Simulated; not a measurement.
A set of 12 reactions (redistribution), with CCSD(T)/CBS values in kJ/mol:

```json
{"reaction": "`CO[Si](F)(Cl)[SeH]` + `[NH2][In]([Cl])[Cl]` → `[Cl][In]([Cl])[SeH]` + `CO[Si](N)(F)Cl`", "ΔE": "-114.4"}
{"reaction": "`[SH][In]([Br])[Br]` + `[OH][InH][Br]` → `[OH][In]([SH])[Br]` + `[Br][InH][Br]`", "ΔE": "-2.4"}
{"reaction": "`[SiH3]B(Cl)Cl` + `[GeH3][CH]1CO1` → `Cl[B](Cl)[GeH3]` + `[SiH3]C1CO1`", "ΔE": "-19.7"}
{"reaction": "`[AuH]` + `C[O][SnH]([OH])[Cl]` → `[Cl][Au]` + `C[O][SnH2][OH]`", "ΔE": "104.6"}
{"reaction": "`OB1CC1` + `C[SiH2]C[AsH2]` → `[AsH2]CB1CC1` + `C[SiH2]O`", "ΔE": "2.0"}
{"reaction": "`B[SiH2]C(O)F` + `SC[SiH2]S` → `OC(F)[SiH2]S` + `BC[SiH2]S`", "ΔE": "-159.8"}
{"reaction": "`C[SiH2][SiH2]Br` + `CC[SiH2]O` → `CC[SiH2]Br` + `C[SiH2][SiH2]O`", "ΔE": "9.2"}
{"reaction": "`C[S][Al]([CH3])[F]` + `CC(C)[O][AlH2]` → `CC(C)[O][Al]([CH3])[F]` + `C[S][AlH2]`", "ΔE": "-10.0"}
{"reaction": "`CB/C=C/[SiH3]` + `O=C[SiH2]Cl` → `CBC=O` + `[SiH3]/C=C\\[SiH2]Cl`", "ΔE": "7.7"}
{"reaction": "`O[SiH2][SiH](F)S` + `C[Si](O)(S)Cl` → `C[SiH](F)[SiH2]O` + `O[Si](S)(S)Cl`", "ΔE": "15.5"}
{"reaction": "`[CH3][In]([OH])[OH]` + `[F][Al]([SH])[Cl]` → `[CH3][In]([OH])[F]` + `[OH][Al]([SH])[Cl]`", "ΔE": "14.2"}
{"reaction": "`C[CH2][In]([F])[SH]` + `C[CH2][Zn][NH2]` → `C[CH2][In]([F])[CH2]C` + `[NH2][Zn][SH]`", "ΔE": "-13.2"}
```

Calculated with an electronic-structure code (gas phase, PBE0-D4/def2-TZVP geometries, no zero-point term in ΔE). CCSD(T)/CBS is the MP2 limit (def2-TZVPP, def2-QZVPP) plus CCSD(T) − MP2 in def2-TZVPP, frozen cores. This one scheme is used for every species. Double bonds are as drawn, so ΔE can hold a change between cis and trans. Functionals use def2-TZVPP. B3LYP here is the variant with VWN-RPA as its local correlation; programs differ in this. def2 core potentials past Kr. For As, Au, Br, Ge, In, Se, Sn outer-core shells are correlated without core-valence functions, which leaves a few kJ/mol of doubt a bond. Scalar relativity is left out up to krypton. One conformer a species, not always the lowest.

Q: Give the mean, mean absolute and largest difference (level minus CCSD(T)/CBS, kJ/mol) for: PBE-D4, B3LYP-D4, ωB97M-V, B2PLYP, r2SCAN, PBE0, HF/def2-TZVPP, MP2/def2-TZVPP, SCS-MP2/def2-TZVPP, CCSD/def2-TZVPP, CCSD(T)/def2-TZVPP, HF/def2-QZVPP, MP2/def2-QZVPP, MP2/CBS(def2). (Best estimate.)

A: The calculation gave: 
```
             level  mean  mean absolute  largest
            PBE-D4   1.1            3.0      8.6
          B3LYP-D4  -1.0            2.9     -7.4
           ωB97M-V  -2.6            4.3    -21.1
            B2PLYP  -1.0            2.8      7.1
            r2SCAN  -1.3            2.9     -9.2
              PBE0  -1.4            3.8    -11.8
     HF/def2-TZVPP  -7.0            9.3    -53.3
    MP2/def2-TZVPP   0.4            2.6     10.9
SCS-MP2/def2-TZVPP   0.2            1.4      5.6
   CCSD/def2-TZVPP  -0.7            2.5     -9.4
CCSD(T)/def2-TZVPP   0.2            1.5      4.9
     HF/def2-QZVPP  -7.1            9.0    -53.5
    MP2/def2-QZVPP   0.3            2.9     13.2
     MP2/CBS(def2)   0.2            3.2     15.0
```

The largest T1 diagnostic in the set is 0.027, for `[AuH]` (customary mark 0.02).

CCSD(T)/CBS is a level of theory with its own doubt, and the functionals carry their triple-zeta basis error, so these figures describe this set and don't rank the functionals.

Wall times of runs on species here (2 to 17 atoms): PBE-D4/def2-TZVPP single point (48 runs), 0.71 to 17 s each on 2 to 4 threads, plus one NVIDIA H100 GPU for 4 of the runs; B3LYP-D4/def2-TZVPP single point (48 runs), 0.76 to 16 s each on 2 to 4 threads, plus one NVIDIA H100 GPU for 4 of the runs; CCSD(T)/def2-QZVPP single point (4 runs), 4.5 to 14 s each on 2 threads, plus one NVIDIA H100 GPU for 3 of the runs; wB97M-V/def2-TZVPP single point (48 runs), 1.9 to 29 s each on 2 to 4 threads, plus one NVIDIA H100 GPU for 4 of the runs; PBE0-D4/def2-TZVP relaxation (48 runs), 3 s to 4.1 min each on 2 to 4 threads, plus one NVIDIA H100 GPU for 7 of the runs; PBE0-D4/def2-TZVP vibrational analysis (34 runs), 6.5 s to 11 min each on 2 to 4 threads, plus one NVIDIA H100 GPU for one of the runs. They ran on various AMD EPYC, Arm Neoverse and Intel Xeon processors (where recorded). Some hosts and some GPUs were shared, so the times are rough. The program was a development build.
